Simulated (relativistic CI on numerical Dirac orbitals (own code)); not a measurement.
Method of calculation: Dirac-Coulomb-Breit CI, orbitals from a KLI potential per configuration, model QED (radiative potential, 1s self-energy scaled to tabulated hydrogen-like ionisation energies), unscaled Slater integrals (own radial code, finite nucleus).

Configurations in the expansion (outside the closed core 1s2): 2s²2p³, 2s2p⁴, 2p⁵, 2s²2p²3s, 2p⁴3s, 2s²2p²3p, 2p⁴3p, 2p⁴3d, 2s²2p²3d, 2s2p³3s, 2s2p³3p, 2s2p³3d, 2s²2p²4s, 2s²2p²4p, 2s²2p²4d, 2s²2p²4f, 2s²2p3s², 2s²2p3s3p, 2s²2p3s3d, 2s²2p²5s, 2s2p³4s, 2s²2p3p², 2s²2p²5p, 2s²2p²5d, 2s²2p²5f, 2s²2p²5g, 2s2p³4p, 2s²2p3p3d, 2s2p³4d, 2s2p³4f, 2s2p²3s², 2s²2p3d², 2s2p²3s3p, 2s2p²3s3d, 2s2p²3p², 2s2p²3p3d. Levels of other configurations are missing.

At this charge energies of transitions that change n are usually good to better than 1 %, and those within a shell (Δn = 0) to a few per cent.

Outline of the computed level scheme of At LXXIX. Lowest level of each configuration: 2s²2p³ ²P°3/2 at 0.0 eV; 2s2p⁴ ⁴P5/2 at 3117.0 eV; 2p⁵ ²P°3/2 at 6451.0 eV; 2s²2p²3s ⁴P1/2 at 11592.8 eV; 2s²2p²3p ²P°1/2 at 11725.5 eV; 2s²2p²3d ²D3/2 at 12637.3 eV; 2s2p³3s ⁴P°5/2 at 14684.6 eV; 2s2p³3p ²D5/2 at 14828.9 eV.

Some strong electric-dipole decays among the lowest 45 levels: 2s²2p²3d ²D5/2 → 2s²2p³ ²P°3/2 (2.6e+15 s⁻¹); 2s2p³3p ²P1/2 → 2s²2p³ ²P°3/2 (9.6e+14 s⁻¹); 2s2p³3p ²D5/2 → 2s²2p³ ²P°3/2 (9.5e+14 s⁻¹); 2s2p³3p ²D3/2 → 2s²2p³ ²P°3/2 (6.1e+14 s⁻¹); 2s²2p²3d ⁴F3/2 → 2s²2p³ ²P°3/2 (4.8e+14 s⁻¹); 2s²2p²3s ⁴P1/2 → 2s²2p³ ²P°3/2 (4.7e+14 s⁻¹); 2s²2p²3d ²D3/2 → 2s²2p³ ²P°3/2 (4.6e+14 s⁻¹); 2s²2p²3s ²P1/2 → 2s²2p³ ⁴S°3/2 (4.0e+14 s⁻¹).

LS names give the leading component of a level, which can be under half, so a name can repeat, a term be missing and a line seem to break the LS rules.

The calculation behind this needed 2.7 s (wall time) on one thread (processor not recorded).
